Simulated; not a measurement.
Results of a calculation; reference values are marked as such.
Md, configuration [Hg] 5f13 6p5 7s2 7p1 (not the ground configuration). Code: a radial shooting solver on a logarithmic mesh with Libxc functionals. Model: non-relativistic Kohn-Sham, exchange-only B88, spin-unpolarised, spherical densities, point nucleus; relativity is left out, which matters for an element this heavy.

Local quantities along the radius. ELF = 1/(1 + alpha^2) is the electron localisation function; alpha = (tau - tau_W)/tau_unif compares the Pauli kinetic energy density with that of the uniform gas.

| r (bohr) | ELF | alpha |
|---|---|---|
| 0.0004964 | 0.999 | 0.02349 |
| 0.0006946 | 0.999 | 0.02479 |
| 0.0009642 | 0.999 | 0.02667 |
| 0.001349 | 0.999 | 0.02961 |
| 0.001888 | 0.999 | 0.03429 |
| 0.002621 | 0.998 | 0.04190 |
| 0.003668 | 0.997 | 0.05580 |
| 0.005132 | 0.993 | 0.08326 |
| 0.007124 | 0.980 | 0.1425 |
| 0.00997 | 0.920 | 0.2955 |
| 0.01395 | 0.672 | 0.6990 |
| 0.01937 | 0.363 | 1.324 |
| 0.0271 | 0.422 | 1.169 |
| 0.03762 | 0.673 | 0.6978 |
| 0.05264 | 0.632 | 0.7629 |
| 0.07367 | 0.392 | 1.246 |
| 0.1023 | 0.578 | 0.8538 |
| 0.1431 | 0.592 | 0.8305 |
| 0.2002 | 0.364 | 1.322 |
| 0.278 | 0.701 | 0.6524 |
| 0.389 | 0.434 | 1.142 |
| 0.5443 | 0.444 | 1.119 |
| 0.7556 | 0.673 | 0.6964 |
| 1.057 | 0.391 | 1.248 |
| 1.48 | 0.472 | 1.058 |
| 2.054 | 0.363 | 1.325 |
| 2.874 | 0.078 | 3.441 |
| 4.022 | 0.663 | 0.7123 |
| 5.583 | 0.704 | 0.6492 |
| 7.813 | 0.197 | 2.019 |
| 10.93 | 0.015 | 7.971 |
| 15.18 | 0.001 | 41.23 |

On this mesh the ELF has minima near r = 0.023, 0.074, 0.20, 0.46, 1.3, 2.9 bohr, which separate the shells, and maxima near 0.045 (0.70), 0.12 (0.66), 0.28 (0.70), 0.64 (0.68), 1.7 (0.50), 4.7 (0.80).

Cost: the run behind this took 0.13 s on one thread (processor not recorded).
